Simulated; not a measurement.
Nb, configuration [Kr] 4d3 5s1 5p1 (not the ground configuration). Method: Dirac Kohn-Sham, PBE, spin-unpolarised, spherical densities, finite nucleus; open shells are shared between the two j in proportion to 2j + 1; Fermi nuclear charge, rms radius 4.324 fm; computed with a radial shooting solver on a logarithmic mesh with Libxc functionals.

Normalised radial functions P(r) = r R(r) (large component), r in bohr:

r           4p1/2
0.003014   0.0046
0.004085   0.0074
0.005492   0.0118
0.007444   0.0193
0.01009    0.0315
0.01356    0.0504
0.01838    0.0801
0.02491    0.1236
0.03376    0.1824
0.04539    0.2495
0.06152    0.3114
0.08338    0.3300
0.1121     0.2582
0.1519     0.0564
0.2059    -0.2413
0.2768    -0.4823
0.3752    -0.4705
0.5084    -0.0914
0.6836     0.4803
0.9265     0.9280
1.256      0.9672
1.688      0.6685
2.288      0.3070
3.101      0.0909
4.169      0.0166
5.65       0.0015
7.657      0.0001
10.29      0.0000
13.95      0.0000

4p1/2: eigenvalue -39.554 eV, 2 radial nodes at r = 0.162, 0.535 bohr, <r> = 1.27 bohr, 90 % of the charge inside 1.89 bohr.

Time and hardware: the calculation behind this took 0.12 s of wall time on one thread (processor not recorded).
